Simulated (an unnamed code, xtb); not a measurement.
# Relative energy of two structures of CH5AlF2Si

We compare X, a singlet given by its coordinates, with Y, `C[SiH2][Al]([F])[F]`, a singlet. Both are isolated molecules in the gas phase, relaxed with PBE-D3(BJ)/def2-SVP; the shapes shown needn't be the lowest conformers.

X (Å):

```xyz
10

C     0.8627    0.8737    0.4025
Al    0.6777   -1.1401    0.5142
F    -0.5379   -0.8183   -1.0654
F    -0.4123   -1.6682    1.6905
Si   -0.3208    0.9320   -0.9984
H    -1.7072    1.4459   -0.7696
H     0.5080    1.3825    1.3205
H     1.8025   -2.1500    0.0228
H     0.1795    1.2598   -2.3710
H     1.8857    1.2144    0.1476
```

Close contacts (Å): C1–Al2 2.03, C1–Si5 1.83, Al2–F3 2.02, Al2–F4 1.69, F3–Si5 1.76, C1–H7 1.11, C1–H10 1.11, Al2–H8 1.59, Si5–H6 1.50, Si5–H9 1.50.

Y (Å):

```xyz
10

C    -2.6089    1.4766   -0.9102
Al    0.4149   -0.1335    0.2364
F     1.5732   -0.4250    1.4127
F     0.6407   -0.9295   -1.2226
Si   -1.4814    1.3503    0.6093
H    -3.4593    2.1571   -0.7041
H    -3.0157    0.4826   -1.1829
H    -2.0512    1.8696   -1.7832
H    -2.2502    0.8382    1.8027
H    -0.9467    2.7089    0.9912
```

Runs give these differences E(Y) − E(X): GFN2-xTB −10.9 kcal/mol; HF/STO-3G −0.4 kcal/mol (at GFN2-xTB geometries); r2SCAN-D4/def2-SVP −6.8 kcal/mol (at GFN2-xTB geometries).

Q: Estimate E(Y) − E(X) at the level CCSD(T)/def2-SVP + ΔMP2/def2-TZVPP.

A: Calculated at CCSD(T)/def2-SVP + ΔMP2/def2-TZVPP: E(Y) − E(X) = −6.1 kcal/mol, so structure Y lies lower.

The same difference at several levels:

```json
{"level": "GFN2-xTB", "geometry": "GFN2-xTB", "E(Y) − E(X) (kcal/mol)": "−10.9", "departure from the last row (kcal/mol)": "−4.8", "job, with rough time for the two": "optimisation"}
{"level": "HF/STO-3G", "geometry": "GFN2-xTB", "E(Y) − E(X) (kcal/mol)": "−0.4", "departure from the last row (kcal/mol)": "+5.7", "job, with rough time for the two": "single point, 0.32 s"}
{"level": "r2SCAN-D4/def2-SVP", "geometry": "GFN2-xTB", "E(Y) − E(X) (kcal/mol)": "−6.8", "departure from the last row (kcal/mol)": "−0.8", "job, with rough time for the two": "single point, 4.2 s"}
{"level": "PBE-D3(BJ)/def2-SVP", "geometry": "PBE-D3(BJ)/def2-SVP", "E(Y) − E(X) (kcal/mol)": "−5.8", "departure from the last row (kcal/mol)": "+0.3", "job, with rough time for the two": "optimisation, 45 s"}
{"level": "HF/def2-SVP", "geometry": "PBE-D3(BJ)/def2-SVP", "E(Y) − E(X) (kcal/mol)": "−4.6", "departure from the last row (kcal/mol)": "+1.5", "job, with rough time for the two": "part of the CCSD(T) run"}
{"level": "MP2/def2-SVP", "geometry": "PBE-D3(BJ)/def2-SVP", "E(Y) − E(X) (kcal/mol)": "−3.0", "departure from the last row (kcal/mol)": "+3.0", "job, with rough time for the two": "part of the CCSD(T) run"}
{"level": "CCSD(T)/def2-SVP", "geometry": "PBE-D3(BJ)/def2-SVP", "E(Y) − E(X) (kcal/mol)": "−4.3", "departure from the last row (kcal/mol)": "+1.7", "job, with rough time for the two": "single point"}
{"level": "CCSD(T)/def2-SVP + ΔMP2/def2-TZVPP", "geometry": "PBE-D3(BJ)/def2-SVP", "E(Y) − E(X) (kcal/mol)": "−6.1", "departure from the last row (kcal/mol)": "", "job, with rough time for the two": "single point, 25 s"}
```

HF/STO-3G finds them nearly level. The largest departure from CCSD(T)/def2-SVP + ΔMP2/def2-TZVPP is that of HF/STO-3G, 5.7 kcal/mol. The last row adds to CCSD(T) the change of the MP2 difference between the two basis sets, here −1.7 kcal/mol.

With harmonic frequencies from PBE-D3(BJ)/def2-SVP (ideal gas, rigid rotor, one conformer each, 298.15 K, 1 atm): on the last row, ΔE + ΔZPE = −4.4 kcal/mol. A mode under 50 cm⁻¹ makes harmonic enthalpies and free energies unreliable, so none is given.

The correlated steps freeze 13 core orbitals. Run with the unnamed code, xtb 6.7.1; the last row on 2 threads of Arm Neoverse V1 on a shared host.
